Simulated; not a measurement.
Reactions of CH5BClFSi (`B[SiH2]C(F)Cl`).

Calculated with an electronic-structure code (gas phase, PBE0-D4/def2-TZVP geometries, no zero-point term in ΔE). CCSD(T)/CBS is the MP2 limit (def2-TZVPP, def2-QZVPP) plus CCSD(T) − MP2 in def2-TZVPP, frozen cores. This one scheme is used for every species. DFT in def2-TZVPP. For Ga, Ge outer-core shells are correlated without core-valence functions, which leaves a few kJ/mol of doubt a bond. Scalar relativity is left out up to krypton. One conformer a species, not always the lowest. Close contacts that the SMILES don't draw, and that count in the energies: S···B 2.13 Å in `BC(C)=S`; Cl···B 2.22 Å in `B[SiH2]CCl`.

```
                                                               reaction  r2SCAN-D4 (kJ/mol)  CCSD(T)/CBS(def2) (kJ/mol)
                      `B[SiH2]C(F)Cl` + `NCF` → `B[SiH2]N` + `FCC(F)Cl`                 -69                         -73
                `B[SiH2]C(F)Cl` + `C=CNC` → `BN(C)C=C` + `FC([SiH3])Cl`                -178                        -184
                                `B[SiH2]C(F)Cl` → `B[SiH2]Cl` + `[CH]F`                 254                         229
              `B[SiH2]C(F)Cl` + `CC(O)=S` → `BC(C)=S` + `O[SiH2]C(F)Cl`                -155                        -157
                              `B[SiH2]C(F)Cl` + H₂ → `B[SiH2]CCl` + H–F                -106                        -119
              `B[SiH2]C(F)Cl` + `[SiH3]S` → `BS[SiH3]` + `FC([SiH3])Cl`                -117                        -115
`B[SiH2]C(F)Cl` + `S=C[CH2][GeH3]` → `B[SiH2][CH2][GeH3]` + `FC(Cl)C=S`                  -9                         -14
                          `B[SiH2]C(F)Cl` + H₂O → `O[SiH2]C(F)Cl` + BH₃                -109                        -109
`B[SiH2]C(F)Cl` + `C[O][AlH][NH2]` → `B[O][AlH][NH2]` + `C[SiH2]C(F)Cl`                -276                        -275
   `B[SiH2]C(F)Cl` + `[SH][GaH][Cl]` → `B[S][GaH][Cl]` + `FC([SiH3])Cl`                -109                        -108
```

Largest T1 diagnostic: 0.019, for `BC(C)=S`.

Wall-clock times of runs on species here (2 to 13 atoms): PBE0-D4/def2-TZVPP single point (27 runs), 0.05 to 6 s each; r2SCAN-D4/def2-TZVPP single point (27 runs), 0.2 to 10 s each; PBE0-D4/def2-TZVP relaxation (27 runs), 0.15 to 83 s each; PBE0-D4/def2-TZVP vibrational analysis (22 runs), 0.15 s to 2.9 min each. They ran on 2 to 4 threads of various AMD EPYC, Arm Neoverse and Intel Xeon processors (where recorded). Some hosts were shared, so the times are rough. The program was a development build.
